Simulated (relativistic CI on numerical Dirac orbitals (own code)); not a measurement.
Line list: Electric-dipole lines, Mt LXXII

These numbers are calculated, not measured: Dirac-Coulomb-Breit CI, separate exchange-only KLI orbitals for each configuration, QED by a radiative potential, unscaled Slater integrals (own radial code, finite nucleus).

CI space (outside the closed core [Ar] 3d10): 4s2 4p6 4d2, 4s2 4p6 4d 4f, 4s2 4p5 4d3, 4s2 4p5 4d2 4f, 4s 4p6 4d3, 4s 4p6 4d2 4f, 4s2 4p6 4f 5s, 4s2 4p6 4d 5s, 4s2 4p6 4d 5p, 4s2 4p6 4f2, 4s2 4p5 4f3, 4s 4p6 4f3, 4s2 4p6 4f 5p, 4s2 4p5 4f2 5p, 4s 4p6 4f2 5p. Double excitations out of closed p, d and f shells are left out; levels of such configurations are missing from the list, as are those of other unlisted configurations, and high levels can miss mixing partners.

| λ vac (Å) | Lower | Upper | A (s⁻¹) | gf | Branching (%) |
| --- | --- | --- | --- | --- | --- |
| 23.407 | 4s2 4p6 4d2 3F_2 [1] | 4s2 4p6 4d 4f 3G°_3 [38] | 9.46e+12 | 5.44e+00 | 99.8 |
| 23.737 | 4s2 4p6 4d2 3F_3 [3] | 4s2 4p6 4d 4f 3F°_3 [80] | 4.59e+12 | 2.71e+00 | 54.8 |
| 23.782 | 4s2 4p6 4d2 3F_3 [3] | 4s2 4p6 4d 4f 3G°_4 [79] | 4.12e+12 | 3.14e+00 | 50.1 |
| 23.806 | 4s2 4p6 4d2 3P_1 [5] | 4s2 4p6 4d 4f 3P°_0 [83] | 7.19e+12 | 6.11e-01 | 100.0 |
| 23.810 | 4s2 4p6 4d2 3P_0 [2] | 4s2 4p6 4d 4f 3D°_1 [40] | 7.19e+12 | 1.83e+00 | 87.5 |
| 23.867 | 4s2 4p6 4d2 3P_2 [4] | 4s2 4p6 4d 4f 3D°_2 [81] | 5.52e+12 | 2.36e+00 | 68.2 |
| 23.876 | 4s2 4p6 4d2 3P_1 [5] | 4s2 4p6 4d 4f 3P°_1 [82] | 5.85e+12 | 1.50e+00 | 77.2 |
| 24.002 | 4s2 4p6 4d2 3P_1 [5] | 4s2 4p6 4d 4f 3D°_2 [81] | 2.15e+12 | 9.27e-01 | 26.5 |
| 24.055 | 4s2 4p6 4d2 3P_2 [4] | 4s2 4p6 4d 4f 3F°_3 [80] | 3.67e+12 | 2.23e+00 | 43.8 |
| 24.240 | 4s2 4p6 4d2 1G_4 [6] | 4s2 4p6 4d 4f 3G°_4 [79] | 4.10e+12 | 3.25e+00 | 49.9 |
| 24.314 | 4s2 4p6 4d2 1G_4 [6] | 4s2 4p6 4d 4f 1H°_5 [78] | 5.53e+12 | 5.39e+00 | 99.8 |
| 24.356 | 4s2 4p6 4d2 3F_2 [1] | 4s2 4p6 4d 4f 3F°_2 [37] | 5.98e+12 | 2.66e+00 | 99.9 |
| 24.554 | 4s2 4p5 4d3 3P°_1 [10] | 4s2 4p5 4d2 4f 3D_2 [121] | 3.51e+12 | 1.59e+00 | 88.9 |
| 24.574 | 4s2 4p5 4d3 3H°_6 [21] | 4s2 4p5 4d2 4f 3I_7 [196] | 4.27e+12 | 5.79e+00 | 99.6 |
| 24.586 | 4s2 4p5 4d3 3F°_3 [13] | 4s2 4p5 4d2 4f 3F_3 [123] | 3.01e+12 | 1.91e+00 | 80.2 |
| 24.606 | 4s2 4p5 4d3 3F°_3 [13] | 4s2 4p5 4d2 4f 3G_4 [122] | 4.08e+12 | 3.33e+00 | 98.2 |
| 24.638 | 4s2 4p5 4d3 3D°_2 [9] | 4s2 4p5 4d2 4f 3F_3 [116] | 3.26e+12 | 2.08e+00 | 91.1 |
| 24.659 | 4s2 4p5 4d3 3D°_2 [9] | 4s2 4p5 4d2 4f 3D_2 [115] | 2.00e+12 | 9.12e-01 | 68.7 |
| 24.721 | 4s2 4p5 4d3 3G°_5 [19] | 4s2 4p5 4d2 4f 3I_6 [193] | 3.26e+12 | 3.89e+00 | 82.5 |
| 24.874 | 4s2 4p5 4d3 3G°_4 [24] | 4s2 4p5 4d2 4f 3H_5 [195] | 1.65e+12 | 1.69e+00 | 55.4 |
| 24.932 | 4s2 4p5 4d3 3G°_3 [27] | 4s2 4p5 4d2 4f 3G_4 [199] | 2.00e+12 | 1.68e+00 | 66.0 |
| 24.950 | 4s2 4p6 4d2 1D_2 [8] | 4s2 4p5 4d3 1P°_1 [111] | 4.06e+12 | 1.14e+00 | 55.0 |
| 25.338 | 4s2 4p6 4d2 3F_4 [7] | 4s2 4p5 4d3 3D°_3 [102] | 4.93e+12 | 3.32e+00 | 77.6 |
| 25.452 | 4s2 4p6 4d2 1G_4 [6] | 4s2 4p5 4d3 1F°_3 [77] | 5.07e+12 | 3.45e+00 | 92.5 |
| 25.459 | 4s2 4p6 4d2 3F_3 [3] | 4s2 4p5 4d3 3D°_2 [75] | 4.22e+12 | 2.05e+00 | 77.9 |
| 25.599 | 4s2 4p6 4d2 3P_2 [4] | 4s2 4p5 4d3 3S°_1 [76] | 3.93e+12 | 1.16e+00 | 68.7 |
| 25.649 | 4s2 4p6 4d2 1D_2 [8] | 4s2 4p5 4d3 3D°_3 [102] | 1.41e+12 | 9.74e-01 | 22.2 |
| 25.734 | 4s2 4p6 4d2 3F_4 [7] | 4s2 4p5 4d3 3F°_4 [99] | 5.74e+12 | 5.13e+00 | 99.8 |
| 25.736 | 4s2 4p6 4d2 3F_3 [3] | 4s2 4p5 4d3 3F°_4 [74] | 9.29e+11 | 8.30e-01 | 26.7 |
| 25.788 | 4s2 4p6 4d2 3F_2 [1] | 4s2 4p5 4d3 3D°_1 [35] | 3.98e+12 | 1.19e+00 | 87.8 |
| 25.810 | 4s2 4p6 4d2 1S_0 [12] | 4s2 4p5 4d3 1P°_1 [111] | 3.32e+12 | 9.94e-01 | 44.9 |
| 25.825 | 4s2 4p6 4d2 3P_2 [4] | 4s2 4p5 4d3 3D°_2 [75] | 1.15e+12 | 5.73e-01 | 21.2 |
| 26.273 | 4s2 4p6 4d2 1G_4 [6] | 4s2 4p5 4d3 3F°_4 [74] | 2.55e+12 | 2.37e+00 | 73.2 |
| 26.314 | 4s2 4p6 4d2 3F_3 [3] | 4s2 4p5 4d3 3F°_3 [67] | 1.92e+12 | 1.40e+00 | 77.4 |
| 26.364 | 4s2 4p6 4d2 1D_2 [8] | 4s2 4p5 4d3 3D°_3 [97] | 1.94e+12 | 1.42e+00 | 79.5 |
| 26.479 | 4s2 4p6 4d2 1D_2 [8] | 4s2 4p5 4d3 3P°_2 [96] | 3.87e+12 | 2.04e+00 | 99.9 |
| 26.489 | 4s2 4p6 4d2 3P_1 [5] | 4s2 4p5 4d3 1D°_2 [72] | 2.06e+12 | 1.08e+00 | 76.4 |
| 27.002 | 4s2 4p6 4d2 3P_2 [4] | 4s2 4p6 4d 4f 3F°_3 [64] | 7.87e+11 | 6.02e-01 | 89.3 |
| 27.008 | 4s2 4p6 4d2 1G_4 [6] | 4s2 4p5 4d3 1H°_5 [66] | 5.81e+11 | 6.98e-01 | 99.0 |
| 27.116 | 4s2 4p6 4d2 3F_2 [1] | 4s2 4p5 4d3 3G°_3 [29] | 7.02e+11 | 5.42e-01 | 94.0 |
| 27.318 | 4s2 4p6 4d2 3F_3 [3] | 4s2 4p5 4d3 3G°_4 [60] | 8.09e+11 | 8.15e-01 | 97.2 |
| 27.488 | 4s2 4p6 4d2 3F_4 [7] | 4s2 4p5 4d3 3G°_5 [93] | 2.30e+12 | 2.87e+00 | 100.0 |
| 30.628 | 4s2 4p6 4d2 3F_4 [7] | 4s2 4p6 4d 4f 3G°_5 [87] | 8.90e+11 | 1.38e+00 | 96.2 |
| 31.231 | 4s2 4p5 4d3 5F°_3 [14] | 4s2 4p5 4d2 4f 3F_4 [124] | 7.96e+11 | 1.05e+00 | 78.3 |
| 31.353 | 4s2 4p5 4d3 5G°_4 [16] | 4s2 4p5 4d2 4f 3G_5 [126] | 7.11e+11 | 1.15e+00 | 83.6 |

Terms are leading LS components. Brackets give the number of a level in order of energy, since labels repeat. The list gives strong lines, with weight on those to low levels, without lines whose two gauges differ by over a factor of 2.5, among the lowest 200 of 1718 levels, so that lines to higher ones, which can be the strongest, are missing. Levels whose partners in the same complex of configurations lie outside the list can be far off, and so can their lines. Rates are taken at the computed energies, electric ones in the length gauge.

At this charge energies of transitions that change n are usually good to better than 1 %, and those within a shell (Δn = 0) to a few per cent.

LS names give the leading component of a level, which can be under half, so a name can repeat, a term be missing and a line seem to break the LS rules.

Run time: the calculation behind this took 1.7 s on one thread of Intel Xeon Platinum 8375C (Ice Lake). The host was shared with other jobs.
